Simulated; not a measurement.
Relaxation of Ti(OH)4 (intended: bonds 4 H–O, 4 O–Ti; every atom displaced at random, sigma 0.30 A). Method: PBE/def2-TZVP, unrestricted.

Input:
```yaml
crystal:
  periodic: [false, false, false]
  atoms:
    - { symbol: Ti, position_ang: [-0.1842, 0.2378, 0.2761] }
    - { symbol: O, position_ang: [1.5087, -0.3233, -0.8158] }
    - { symbol: H, position_ang: [2.8181, -0.7335, -1.1611] }
    - { symbol: O, position_ang: [0.1683, -0.0067, 1.6384] }
    - { symbol: H, position_ang: [0.8341, 1.077, 2.6682] }
    - { symbol: O, position_ang: [-1.128, 1.3615, -0.3704] }
    - { symbol: H, position_ang: [-1.1626, 1.4627, -1.8599] }
    - { symbol: O, position_ang: [-1.2752, -1.1189, -0.4984] }
    - { symbol: H, position_ang: [-1.5792, -1.9566, 0.1229] }
basis:
  gaussian: { orbitals: def2-TZVP }
hamiltonian:
  xc: pbe
magnetization:
  spin_polarized: true
  initial_magnetization: 2
relax:
  f_tol: 0.004
  max_steps: 150
  escape_saddle: false
```

Output:

```
[...]
mean field: 0.95 GiB planned
mean field -31359.10380163 eV, -1152.4258087459 hartree, gradient 1.4e-5 eV, S^2 2.009006; 0 other end points of the search recorded, 0 dependent functions left out
the calculation of the forces begins
reference -31359.10385966 eV, -1152.4258108783 hartree; 30, 28 occupied and 163, 165 virtual orbitals, 1193 factors
relax step  77: F+E_penalty+E_count = -31359.10380163 eV  Δ(F+E_penalty+E_count) = -1.583e-4 eV  max|allowed force component| = 7.732e-2 eV/Å  Δτ_max = 0.0395 Å  (52 SCF iters, accepted)
these checks for a lower state are left out or cut short: starts, cluster_reference, orbital_swaps, neighbouring_geometries, increment
integrals: 0.12 GiB planned
1193 factors; their error is unknown
mean field: 0.95 GiB planned
mean field evaluation 992: about -31359.1149 eV, gradient 1.8e-1 eV
mean field -31359.10437351 eV, -1152.4258297622 hartree, gradient 1.4e-5 eV, S^2 2.008923; 0 other end points of the search recorded, 0 dependent functions left out
the calculation of the forces begins
reference -31359.10443186 eV, -1152.4258319066 hartree; 30, 28 occupied and 163, 165 virtual orbitals, 1193 factors
relax step  78: F+E_penalty+E_count = -31359.10437351 eV  Δ(F+E_penalty+E_count) = -5.719e-4 eV  max|allowed force component| = 1.006e-1 eV/Å  Δτ_max = 0.1946 Å  (51 SCF iters, accepted)
these checks for a lower state are left out or cut short: starts, cluster_reference, orbital_swaps, neighbouring_geometries, increment
integrals: 0.12 GiB planned
1193 factors; their error is unknown
mean field: 0.95 GiB planned
mean field -31359.10501862 eV, -1152.4258534696 hartree, gradient 1.4e-5 eV, S^2 2.008935; 0 other end points of the search recorded, 0 dependent functions left out
the calculation of the forces begins
reference -31359.10507714 eV, -1152.4258556202 hartree; 30, 28 occupied and 163, 165 virtual orbitals, 1193 factors
relax step  79: F+E_penalty+E_count = -31359.10501862 eV  Δ(F+E_penalty+E_count) = -6.451e-4 eV  max|allowed force component| = 5.005e-2 eV/Å  Δτ_max = 0.0520 Å  (49 SCF iters, accepted)
these checks for a lower state are left out or cut short: starts, cluster_reference, orbital_swaps, neighbouring_geometries, increment
integrals: 0.12 GiB planned
1193 factors; their error is unknown
mean field: 0.95 GiB planned
mean field -31359.10558547 eV, -1152.4258743009 hartree, gradient 1.5e-5 eV, S^2 2.009010; 0 other end points of the search recorded, 0 dependent functions left out
the calculation of the forces begins
reference -31359.10564441 eV, -1152.4258764670 hartree; 30, 28 occupied and 163, 165 virtual orbitals, 1193 factors
relax step  80: F+E_penalty+E_count = -31359.10558547 eV  Δ(F+E_penalty+E_count) = -5.668e-4 eV  max|allowed force component| = 7.144e-2 eV/Å  Δτ_max = 0.1961 Å  (51 SCF iters, accepted)
these checks for a lower state are left out or cut short: starts, cluster_reference, orbital_swaps, neighbouring_geometries, increment
integrals: 0.12 GiB planned
1193 factors; their error is unknown
mean field: 0.95 GiB planned
mean field evaluation 1024: about -31359.1155 eV, gradient 4.7e-1 eV
mean field -31359.10582538 eV, -1152.4258831174 hartree, gradient 1.6e-5 eV, S^2 2.008959; 0 other end points of the search recorded, 0 dependent functions left out
the calculation of the forces begins
reference -31359.10588440 eV, -1152.4258852864 hartree; 30, 28 occupied and 163, 165 virtual orbitals, 1193 factors
relax step  81: F+E_penalty+E_count = -31359.10582538 eV  Δ(F+E_penalty+E_count) = -2.399e-4 eV  max|allowed force component| = 3.424e-2 eV/Å  Δτ_max = 0.0589 Å  (52 SCF iters, accepted)
these checks for a lower state are left out or cut short: starts, cluster_reference, orbital_swaps, neighbouring_geometries, increment
integrals: 0.12 GiB planned
1193 factors; their error is unknown
mean field: 0.95 GiB planned
mean field -31359.10602564 eV, -1152.4258904767 hartree, gradient 1.4e-5 eV, S^2 2.008960; 0 other end points of the search recorded, 0 dependent functions left out
the calculation of the forces begins
reference -31359.10608473 eV, -1152.4258926481 hartree; 30, 28 occupied and 163, 165 virtual orbitals, 1193 factors
relax step  82: F+E_penalty+E_count = -31359.10602564 eV  Δ(F+E_penalty+E_count) = -2.003e-4 eV  max|allowed force component| = 2.736e-2 eV/Å  Δτ_max = 0.0697 Å  (52 SCF iters, accepted)
these checks for a lower state are left out or cut short: starts, cluster_reference, orbital_swaps, neighbouring_geometries, increment
integrals: 0.12 GiB planned
1193 factors; their error is unknown
mean field: 0.95 GiB planned
mean field evaluation 1056: about -31359.1062 eV, gradient 7.7e-5 eV
mean field -31359.10615407 eV, -1152.4258951964 hartree, gradient 1.8e-5 eV, S^2 2.008920; 0 other end points of the search recorded, 0 dependent functions left out
the calculation of the forces begins
reference -31359.10621316 eV, -1152.4258973682 hartree; 30, 28 occupied and 163, 165 virtual orbitals, 1193 factors
relax step  83: F+E_penalty+E_count = -31359.10615407 eV  Δ(F+E_penalty+E_count) = -1.284e-4 eV  max|allowed force component| = 2.489e-2 eV/Å  Δτ_max = 0.0528 Å  (50 SCF iters, accepted)
these checks for a lower state are left out or cut short: starts, cluster_reference, orbital_swaps, neighbouring_geometries, increment
integrals: 0.12 GiB planned
1193 factors; their error is unknown
mean field: 0.95 GiB planned
mean field -31359.10622105 eV, -1152.4258976581 hartree, gradient 1.2e-5 eV, S^2 2.008906; 0 other end points of the search recorded, 0 dependent functions left out
the calculation of the forces begins
reference -31359.10628017 eV, -1152.4258998307 hartree; 30, 28 occupied and 163, 165 virtual orbitals, 1193 factors
relax step  84: F+E_penalty+E_count = -31359.10622105 eV  Δ(F+E_penalty+E_count) = -6.698e-5 eV  max|allowed force component| = 1.459e-2 eV/Å  Δτ_max = 0.0314 Å  (51 SCF iters, accepted)
these checks for a lower state are left out or cut short: starts, cluster_reference, orbital_swaps, neighbouring_geometries, increment
integrals: 0.12 GiB planned
1193 factors; their error is unknown
mean field: 0.95 GiB planned
mean field -31359.10624286 eV, -1152.4258984593 hartree, gradient 2.1e-5 eV, S^2 2.008892; 0 other end points of the search recorded, 0 dependent functions left out
the calculation of the forces begins
reference -31359.10630197 eV, -1152.4259006317 hartree; 30, 28 occupied and 163, 165 virtual orbitals, 1193 factors
relax step  85: F+E_penalty+E_count = -31359.10624286 eV  Δ(F+E_penalty+E_count) = -2.180e-5 eV  max|allowed force component| = 4.828e-3 eV/Å  Δτ_max = 0.0065 Å  (40 SCF iters, accepted)
these checks for a lower state are left out or cut short: starts, cluster_reference, orbital_swaps, neighbouring_geometries, increment
integrals: 0.12 GiB planned
1193 factors; their error is unknown
mean field: 0.95 GiB planned
mean field evaluation 1088: about -31359.1062 eV, gradient 2.6e-5 eV
mean field -31359.10624604 eV, -1152.4258985764 hartree, gradient 2.1e-5 eV, S^2 2.008899; 0 other end points of the search recorded, 0 dependent functions left out
the calculation of the forces begins
reference -31359.10630515 eV, -1152.4259007486 hartree; 30, 28 occupied and 163, 165 virtual orbitals, 1193 factors
relax step  86: F+E_penalty+E_count = -31359.10624604 eV  Δ(F+E_penalty+E_count) = -3.186e-6 eV  max|allowed force component| = 3.317e-3 eV/Å  Δτ_max = 0.0038 Å  (39 SCF iters, accepted)
integrals: 0.12 GiB planned
1193 factors; their error is unknown
mean field: 0.95 GiB planned
mean field evaluation 1120: about -31358.5538 eV, gradient 6.9e0 eV
mean field evaluation 1152: about -31358.7843 eV, gradient 3.7e0 eV
mean field -31359.10624604 eV, -1152.4258985764 hartree, gradient 2.2e-5 eV, S^2 2.008899; 9 other end points of the search recorded, 0 dependent functions left out
the calculation of the forces begins
reference -31359.10630515 eV, -1152.4259007486 hartree; 30, 28 occupied and 163, 165 virtual orbitals, 1193 factors
Total energy: -31359.10630515 eV, -1152.4259007486 hartree
Atom 0 at    -0.151227    -0.483585    -0.041134 Å, force     0.001445     0.003317     0.001384 eV/Å
Atom 1 at     1.627267    -0.596094    -0.481265 Å, force    -0.000761     0.000047     0.000704 eV/Å
Atom 2 at     2.050720    -1.079157    -1.208992 Å, force     0.001409    -0.000703    -0.001264 eV/Å
Atom 3 at    -0.270660    -1.099510     1.636931 Å, force    -0.000289    -0.000573     0.000431 eV/Å
Atom 4 at     0.866878     3.605538     1.563726 Å, force     0.000074    -0.000052    -0.000008 eV/Å
Atom 5 at    -0.800092     1.236375     0.184331 Å, force     0.000312     0.000846     0.000047 eV/Å
Atom 6 at    -0.299000     1.974617     0.576382 Å, force    -0.000615    -0.000977    -0.000106 eV/Å
Atom 7 at    -1.203351    -1.414747    -1.198084 Å, force    -0.000901    -0.001002    -0.001057 eV/Å
Atom 8 at    -1.820534    -2.143437    -1.031895 Å, force    -0.000675    -0.000904    -0.000131 eV/Å
Dipole moment:     0.172136     0.011775    -0.303706 e Å
```

Vibrations at the relaxed geometry, end of the output:

```
Atom 0 at    -0.151227    -0.483585    -0.041134 Å, force     0.001633     0.003442     0.001428 eV/Å
Atom 1 at     1.627267    -0.596094    -0.481265 Å, force    -0.000680     0.000079     0.000696 eV/Å
Atom 2 at     2.050720    -1.079157    -1.208992 Å, force     0.001328    -0.000731    -0.001263 eV/Å
Atom 3 at    -0.270660    -1.099510     1.636931 Å, force    -0.000364    -0.000637     0.000417 eV/Å
Atom 4 at     0.866877     3.605538     1.563726 Å, force     0.000072    -0.000074    -0.000014 eV/Å
Atom 5 at    -0.800092     1.236375     0.184331 Å, force     0.000238     0.000870     0.000002 eV/Å
Atom 6 at    -0.299000     1.974617     0.576382 Å, force    -0.000585    -0.000947    -0.000064 eV/Å
Atom 7 at    -1.203351    -1.414747    -1.198084 Å, force    -0.000993    -0.001091    -0.001090 eV/Å
Atom 8 at    -1.820534    -2.143437    -1.031895 Å, force    -0.000649    -0.000911    -0.000112 eV/Å
Dipole moment:     0.172136     0.011775    -0.303707 e Å
Vibrations: 34.95 39.59 101.40 138.53 146.95 172.62 182.40 195.24 280.97 333.53 347.29 440.81 460.62 492.87 563.31 677.20 683.77 756.21 3682.42 3755.07 3772.08 cm⁻¹, zero-point energy 1.069849 eV
```

Outcome: it ends as a complex of H3O4Ti + H (closest contact H5···H7 2.2 Å); minimum of the loosely bound pieces. The multiplicity was held at 3; other spin states were not compared, and one may lie lower. Which piece holds the spin is not read from the run. Distances between the pieces and their soft modes are only loosely converged. Another start of this set ends 130.9 kJ/mol lower at this level (the intended structure, bonds 4 H–O, 4 O–Ti; C1). <S²> = 2.01. Bonds are judged by distance (1.2 times the sum of covalent radii, 1.32 for bridging hydrogen, 1.5 where pieces are held stiffly; atoms across a flat four-ring of two O, N, S or halogen bridges, and doubly bridged s-block atoms, are not joined). Atom labels in these lines count from 1, the log counts from 0.
